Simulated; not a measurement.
Calculated with an electronic-structure code (gas phase, PBE0-D4/def2-TZVP geometries, no zero-point term in ΔE). CBS: MP2 limit from def2 TZ/QZ plus the TZ coupled-cluster correction, frozen cores. One conformer a species, not always the lowest. Close contacts that the SMILES don't draw, and that count in the energies: Cl···Al 2.50 Å in `[SiH3][CH2][AlH][SiH2]Cl`.

Reaction (ligand exchange at the Si–C bond): `[SiH3][CH2][AlH][SiH2]Cl` + `O[CH2][AlH][Cl]` → `[SiH3]O[CH2][AlH][Cl]` + `[CH3][AlH][SiH2]Cl`

| species | CCSD(T)/CBS(def2) energy (Eh) |
| --- | --- |
| `[SiH3][CH2][AlH][SiH2]Cl` | -1322.85726 |
| `O[CH2][AlH][Cl]` | -817.47197 |
| `[SiH3]O[CH2][AlH][Cl]` | -1107.78882 |
| `[CH3][AlH][SiH2]Cl` | -1032.57399 |

Work out ΔE.

ΔE = (-1107.78882) + (-1032.57399) − (-1322.85726) − (-817.47197) = -0.03358 Eh = -0.91 eV.

Largest T1 diagnostic among the species: 0.011.

The D4 term adds +0.07 eV with B3LYP and +0.04 eV with PBE0; it sums over pairs of atoms, weighted by their polarisabilities, and B3LYP, whose exchange is more repulsive, gets the larger term. In def2-TZVPP, CCSD(T) changes the Hartree–Fock value by +0.29 eV (the triples alone add +0.05 eV) and MP2 changes it by +0.30 eV.

B3LYP here is the variant with VWN-RPA as its local correlation; programs differ in this.

Wall times of runs on species here (8 to 13 atoms): PBE0-D4/def2-TZVPP single point (4 runs), 2.7 to 9.6 s each; CCSD(T)/def2-TZVPP single point (4 runs), 38 s to 17 min each. They ran on 2 to 4 threads of various AMD EPYC, Arm Neoverse and Intel Xeon processors. The hosts were shared, so the times are rough. The program was a development build.
